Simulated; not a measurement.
Pm I, configuration [Xe] 4f5 6s2. Method: scalar-relativistic Kohn-Sham, BP86, spin-unpolarised, spherical densities, finite nucleus; Fermi nuclear charge, rms radius 4.962 fm; computed with a radial shooting solver on a logarithmic mesh with Libxc functionals.

Unscreened Slater integrals over Kohn-Sham orbitals (eV). Empty in this configuration: 5d.

| integral | value |
|---|---|
| F0(4f,4f) | 24.464 |
| F2(4f,4f) | 11.099 |
| F4(4f,4f) | 6.8693 |
| F6(4f,4f) | 4.9163 |
| F0(4f,6s) | 7.3357 |
| G3(4f,6s) | 0.31259 |
| F0(4f,5p) | 16.857 |
| F2(4f,5p) | 6.1647 |
| G2(4f,5p) | 3.6882 |
| G4(4f,5p) | 2.7368 |
| F0(4f,5s) | 18.971 |
| G3(4f,5s) | 4.0842 |
| F0(4f,5d) | 10.146 |
| F2(4f,5d) | 2.3808 |
| F4(4f,5d) | 1.1749 |
| G1(4f,5d) | 1.4719 |
| G3(4f,5d) | 1.0336 |
| G5(4f,5d) | 0.75182 |
| F0(6s,6s) | 5.6534 |
| F0(6s,5p) | 7.0987 |
| G1(6s,5p) | 0.49190 |
| F0(6s,5s) | 7.1976 |
| G0(6s,5s) | 0.25644 |
| F0(6s,5d) | 6.2701 |
| G2(6s,5d) | 2.2708 |
| F0(5p,5p) | 14.473 |
| F2(5p,5p) | 7.7640 |
| F0(5p,5s) | 15.561 |
| G1(5p,5s) | 10.349 |
| F0(5p,5d) | 9.5963 |
| F2(5p,5d) | 3.9889 |
| G1(5p,5d) | 4.3332 |
| G3(5p,5d) | 2.6275 |
| F0(5s,5s) | 17.000 |
| F0(5s,5d) | 9.8858 |
| G2(5s,5d) | 2.5173 |
| F0(5d,5d) | 7.5773 |
| F2(5d,5d) | 3.6371 |
| F4(5d,5d) | 2.3084 |

Derived for the open shells (J is the average intra-shell exchange parameter used in DFT+U). 4f: F4/F2 = 0.619, F6/F2 = 0.443, J = (286 F2 + 195 F4 + 250 F6)/6435 = 0.8925 eV.

Timing: the run behind this needed 0.2 s (wall time) on one thread (processor not recorded).
